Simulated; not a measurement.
## Ligand exchange: C2H2F4 + C3H9BO → C2H3F3O + C3H8BF

Species: C2H2F4 (norflurane) `FCC(F)(F)F`, singlet; C3H9BO `CCB(C)O`, singlet; C2H3F3O (2,2,2-trifluoroethanol) `OCC(F)(F)F`, singlet; C3H8BF `CCB(C)F`, singlet. The partners trade F for OH: C–F and B–OH bonds give way to C–OH and B–F.

Shapes, held fixed at every level: PBE0-D4/def2-TZVP. Flexible molecules stand in one conformer, not always the lowest. Programs: an electronic-structure code. The zero-point and thermal change to 298 K, harmonic and unscaled (PBE0-D4/def2-TZVP), is -0.7 kJ/mol.

Task: Estimate ΔH(298 K) of this reaction.

Result: The highest level, CCSD(T)/CBS estimate, gives ΔH(298 K) = -21.4 kJ/mol; the levels span -27.1 to -17.8. The column of differences is taken from that level and isn't an error. No measured value is set beside it here. The CBS estimate extrapolates MP2 from def2-TZVPP and def2-QZVPP and adds CCSD(T) − MP2 in the triple-zeta set, cores frozen. Core time is wall time times threads, on shared x86 and Arm servers, and rough.

```tsv
level	kind	ΔH(298 K) (kJ/mol)	less CCSD(T)/CBS estimate	core time (sum over the molecules)
HF/def2-TZVPP	Hartree–Fock	-27.1	-5.7	–
SPW92/def2-TZVPP	LDA	-17.8	+3.6	20 s
BHLYP-D4/def2-TZVPP	global hybrid	-22.9	-1.5	40 s
r2SCAN0-D4/def2-TZVPP	global hybrid	-22.3	-0.9	62 s
CCSD(T)/def2-SVP	coupled cluster or CI	-21.3	+0.1	97 s
CCSD(T)/def2-TZVPP	coupled cluster or CI	-21.1	+0.3	44 min
CCSD/def2-TZVPP	coupled cluster or CI	-22.2	-0.8	–
CCSD(T)/CBS estimate	coupled cluster or CI	-21.4	0.0	49 min
```

Time and hardware: 24 of the runs behind this (inputs of 8 to 14 atoms) took 0.8 s to 4.1 min of wall time each (median 3.7 s), on 4 threads of various AMD EPYC, Arm Neoverse and Intel Xeon processors (where recorded). For example: BHLYP-D4/def2-TZVPP single point (4 runs), 0.85 to 3.1 s each; CCSD(T)/def2-TZVPP single point (4 runs), 45 s to 4.1 min each. This isn't a like-for-like benchmark. Some hosts were shared, and the program was a development build.
